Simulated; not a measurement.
Reactions of ClFH₄SSi₂, SMILES `F[SiH2]S[SiH2]Cl`.

Program: an electronic-structure code. Geometries: PBE0-D4/def2-TZVP. ΔE: electronic, gas phase. CCSD(T)/CBS adds triple-zeta CCSD(T) − MP2 to the extrapolated MP2 energy (def2 sets, frozen cores). This one scheme is used for every species. DFT in def2-TZVPP. For Ga, Sc outer-core shells are correlated without core-valence functions, which leaves a few kJ/mol of doubt a bond. Scalar relativity is left out up to krypton. Each species was taken in one conformer, which may not be the lowest. Close contacts that the SMILES don't draw, and that count in the energies: Cl···B 2.28 Å in `B[SiH2][SiH2]Cl`.

```json
{"reaction": "`F[SiH2]S[SiH2]Cl` + `CN[SiH](O)O` → `CN([SiH2]F)[SiH](O)O` + `S[SiH2]Cl`", "MP2/CBS(def2) (kJ/mol)": "-1", "B2PLYP (kJ/mol)": "-5", "r2SCAN-D4 (kJ/mol)": "-2", "CCSD(T)/CBS(def2) (kJ/mol)": "-4"}
{"reaction": "`F[SiH2]S[SiH2]Cl` + `CB(N)[SiH2]O` → `CB(N)[SiH2]Cl` + `O[SiH2]S[SiH2]F`", "MP2/CBS(def2) (kJ/mol)": "-21", "B2PLYP (kJ/mol)": "-22", "r2SCAN-D4 (kJ/mol)": "-22", "CCSD(T)/CBS(def2) (kJ/mol)": "-21"}
{"reaction": "`F[SiH2]S[SiH2]Cl` + `O[SiH2]C(O)[SiH3]` → `OC([SiH3])[SiH2]Cl` + `O[SiH2]S[SiH2]F`", "MP2/CBS(def2) (kJ/mol)": "-10", "B2PLYP (kJ/mol)": "-10", "r2SCAN-D4 (kJ/mol)": "-11", "CCSD(T)/CBS(def2) (kJ/mol)": "-10"}
{"reaction": "`F[SiH2]S[SiH2]Cl` + `[OH][GaH][F]` → `F[SiH2]S[SiH3]` + `[OH][Ga]([F])[Cl]`", "MP2/CBS(def2) (kJ/mol)": "-1", "B2PLYP (kJ/mol)": "-9", "r2SCAN-D4 (kJ/mol)": "-5", "CCSD(T)/CBS(def2) (kJ/mol)": "-5"}
{"reaction": "`F[SiH2]S[SiH2]Cl` + `N=CCl` → `Cl[SiH2]S[SiH2]Cl` + `N=CF`", "MP2/CBS(def2) (kJ/mol)": "36", "B2PLYP (kJ/mol)": "35", "r2SCAN-D4 (kJ/mol)": "28", "CCSD(T)/CBS(def2) (kJ/mol)": "34"}
{"reaction": "`F[SiH2]S[SiH2]Cl` + `B[SiH2][SiH3]` → `B[SiH2][SiH2]Cl` + `F[SiH2]S[SiH3]`", "MP2/CBS(def2) (kJ/mol)": "13", "B2PLYP (kJ/mol)": "20", "r2SCAN-D4 (kJ/mol)": "15", "CCSD(T)/CBS(def2) (kJ/mol)": "17"}
{"reaction": "`F[SiH2]S[SiH2]Cl` + `C[O][Sc]([OH])[OH]` → `CO[SiH2]S[SiH2]Cl` + `[OH][Sc]([OH])[F]`", "MP2/CBS(def2) (kJ/mol)": "-8", "B2PLYP (kJ/mol)": "-9", "r2SCAN-D4 (kJ/mol)": "-15", "CCSD(T)/CBS(def2) (kJ/mol)": "-7"}
```

Largest T1 diagnostic: 0.016, for `[OH][Sc]([OH])[F]`.

Wall times of runs on species here (5 to 15 atoms): PBE0-D4/def2-TZVPP single point (20 runs), 0.75 to 15 s each on 2 to 4 threads, plus one NVIDIA H100 GPU for 2 of the runs; r2SCAN-D4/def2-TZVPP single point (20 runs), 1.5 to 14 s each on 2 to 4 threads, plus one NVIDIA H100 GPU for 2 of the runs; CCSD(T)/def2-TZVPP single point (20 runs), 2.9 s to 6.9 min each on 2 to 4 threads, plus one NVIDIA H100 GPU for 5 of the runs; PBE0-D4/def2-TZVP vibrational analysis (12 runs), 18 s to 8.5 min each on 2 to 4 threads. They ran on various AMD EPYC and Arm Neoverse processors (where recorded). Some hosts and some GPUs were shared, and the program was a development build.
